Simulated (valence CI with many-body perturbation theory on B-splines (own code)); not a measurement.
# Th¹⁸⁺: one-electron terms

Computed by valence CI with perturbative core correlation (CI+MBPT): four valence electrons over a frozen Dirac-Fock core [Xe] 4f14, radial functions for each j: 9 s, 9 p, 10 d, 8 f, 5 g, 3 h, 1 i, with the one-electron correlation potential Σ1 (screened to all orders), the two-electron term Σ2, the three-electron term Σ3, Breit, model QED; selected single and double excitations, second order for the rest (own B-spline code, finite nucleus).

No measured spectrum was set against this ion. As an estimate, terms of the open shell hold to 2 to 4 % of their energy, and close levels can change places. The list stops below the first excitations out of the core. Only levels of the ground parity were solved; by the run's estimate the other parity begins above the list, which can be wrong where configurations are misplaced.

These are the spectroscopic orbitals of the CI (the correlating ones are not listed), shaped by the core and the other valence electrons. h is the expectation value of the core's Dirac-Fock operator, without the valence repulsion; Σ1 is computed up to l = 3 at one energy for each symmetry, that of its lowest orbital but kept below the first core excitation, so for empty shells it is not the orbital's own correlation shift; Breit and QED include the response of the core.

```csv
Orbital,h (hartree),Σ1 (cm⁻¹),Breit (cm⁻¹),QED (cm⁻¹),⟨r⟩ (bohr)
6s1/2,-14.299,-13509,1752,1583,1.242
7s1/2,-9.1323,-4979,891,796,1.950
8s1/2,-6.362,-2523,506,458,2.814
6p1/2,-13.286,-11967,2653,102,1.303
7p1/2,-8.601,-4778,1391,54.5,2.035
8p1/2,-6.047,-2501,801,32.3,2.927
6p3/2,-12.509,-9185,1254,193,1.392
7p3/2,-8.1982,-3924,682,105,2.140
8p3/2,-5.8093,-2114,464,63.0,3.050
5d3/2,-18.624,-17891,2228,-414,0.8261
6d3/2,-10.91,-7090,922,-119,1.510
7d3/2,-7.3306,-3427,498,-61.3,2.321
5d5/2,-18.279,-16689,1101,-235,0.8449
6d5/2,-10.762,-6977,514,-55.1,1.533
7d5/2,-7.25,-3404,291,-27.7,2.349
5f5/2,-13.936,-26627,-2.0,-264,0.9863
6f5/2,-8.8596,-7707,68.3,-103,1.756
5f7/2,-13.866,-23872,-402,-213,0.9941
6f7/2,-8.8228,-7280,-116,-80.8,1.764
5g7/2,-10.199,,-245,-76.5,1.241
5g9/2,-10.2,,-309,-71.2,1.241
```

Among the shells of the start configuration 5d4, Σ1 is largest in size for 5d3/2, where it is 0.44 % of h.

Lowest root of each symmetry, sizes in configuration state functions:

| J | Parity | Roots | Reference | Variational | Second order | Change by selected CI (cm⁻¹) | Change by second order (cm⁻¹) |
| --- | --- | --- | --- | --- | --- | --- | --- |
| 0 | even | 5 | 25 | 9546 | 130327 | -10089 | -5 |
| 1 | even | 5 | 55 | 22604 | 383549 | -8433 | -9 |
| 2 | even | 9 | 83 | 27633 | 656571 | -9163 | -23 |
| 3 | even | 6 | 86 | 24538 | 596960 | -9645 | -31 |
| 4 | even | 7 | 82 | 25087 | 622847 | -9407 | -32 |
| 5 | even | 2 | 61 | 22088 | 373824 | -8500 | -24 |
| 6 | even | 2 | 43 | 18889 | 364644 | -8398 | -20 |

Cost: the calculation behind this took 2.9 min (wall time) on one thread of Arm Neoverse V1. The host was shared with other jobs, which can slow a run.
